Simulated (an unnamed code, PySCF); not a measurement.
Reaction (SMILES): [O][N][O] → O=N[O-] (an electron is taken up)
Geometries: B3LYP-D3(BJ)/def2-TZVP minima from the unnamed code.

Quantity: adiabatic electron affinity (electronic energy difference), positive where the reaction releases energy, in eV. Correlated levels leave the core frozen unless marked. Open shells are spin-unrestricted. No spin-orbit coupling. No relativistic terms. Anions need diffuse functions: aug- sets have them; def2-D sets add few; the other sets have none. CBS(X,Y): correlation extrapolated as X^-3; Hartree-Fock from the larger set. [CCSD(T)-MP2]/basis is that difference in the basis named.

RI-MP2/CBS(aug-cc-pVTZ,aug-cc-pVQZ)+[CCSD(T)-MP2]/aug-cc-pVTZ (unnamed code) gives 2.31 eV.

**Question.** Another calculation gave 1.36 eV. Which level was it?
A. HF/def2-TZVPD (PySCF)
B. B3LYP/def2-TZVPD (unnamed code)
C. M06-L/def2-TZVPD (PySCF)
D. PBE/def2-TZVPD (unnamed code)

**Answer.** A, HF/def2-TZVPD (PySCF). The others give 1.96 (PBE), 2.19 (B3LYP), 1.63 (M06-L) eV.
